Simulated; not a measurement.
Vertical ionisation energy (eV) of eight silicon and germanium compounds: PBE beside PBE0, computed with an electronic-structure code for isolated molecules in the bases named; differences from unrounded values. The eight are the first of their class met in an unordered collection, after screening for sound electronic states; none was chosen by its value. Functionals give these values as differences of separate SCF runs (ΔSCF), EOM-CCSD as a root; each molecule has one DFT geometry for both levels.

| molecule | basis | PBE0 | PBE | difference |
|---|---|---|---|---|
| GeH₇NSi₂, SMILES [SiH2]1[SiH2][GeH2][NH]1 | def2-SVPD | 8.98 | 8.75 | -0.23 |
| C2H9ClOSi2, SMILES OCC[Si@H]([SiH3])Cl | def2-SVPD | 9.44 | 8.94 | -0.50 |
| C2H7NOSi2, SMILES CC1=N[SiH2]O[SiH2]1 | def2-SVPD | 8.89 | 8.75 | -0.13 |
| C₄H₁₁FSi, SMILES C([C@@H](F)[SiH3])CC | def2-SVPD | 10.21 | 9.75 | -0.46 |
| 1,3-azasiletidine (C2H7NSi), SMILES C1NC[SiH2]1 | def2-TZVPD | 8.67 | 8.60 | -0.08 |
| C2H6F2Si, SMILES C[C@@H](F)[SiH2]F | def2-TZVPD | 10.71 | 10.29 | -0.42 |
| FH6NOSi2, SMILES [Si@@H]([SiH2]F)(O)N | def2-TZVPD | 9.79 | 9.39 | -0.40 |
| C3H10OSi2, SMILES C=C[C@H]([SiH3])[SiH2]O | def2-SVPD | 8.93 | 8.75 | -0.18 |

PBE lies below PBE0 in 8 and above it in 0 of the eight; the mean signed difference is -0.30 and the largest -0.50 eV.
